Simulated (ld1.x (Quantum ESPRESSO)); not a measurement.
## Building the ultrasoft potential for Al (BLYP, non-relativistic).

aluminium, ultrasoft, made with ld1.x (Quantum ESPRESSO) 7.5 (BLYP, non-relativistic). Core [Ne], reference 3s2 3p1. Waves: 3s (bound): rcut 1.50, rcutus 1.65 bohr; 3s channel at 0.35 Ry: rcut 1.50, rcutus 1.65 bohr; 3p (bound): rcut 2.80, rcutus 3.35 bohr; 3p channel at 2.1 Ry: rcut 2.80, rcutus 3.35 bohr; 3d channel at 0.1 Ry: rcut 1.95, rcutus 2.35 bohr; 3d channel at 1.25 Ry: rcut 1.95, rcutus 2.35 bohr. Local part: all-electron potential smoothed inside 2.40 bohr (lloc = -2). Core correction: a·sin(br)/r model core inside 1.45 bohr. Augmentation charge: PSQ, radius 1.70 bohr.

All-electron outer shells of the reference configuration (BLYP, non-relativistic, ld1.x):

```csv
shell,level (eV),outermost node (bohr),outermost maximum (bohr)
2p,-69.65,–,0.43
3s,-7.61,0.80,2.06
3p,-2.57,0.82,2.64
```

**Question.** Is a potential produced?

**Answer.** No. ld1.x (Quantum ESPRESSO) 7.5 stopped with "find_q: problem finding q": no Bessel wave vectors were found that match the logarithmic derivative at the chosen radius.

Cost: the calculation behind this lasted 0.12 s of wall time on one thread (processor not recorded).
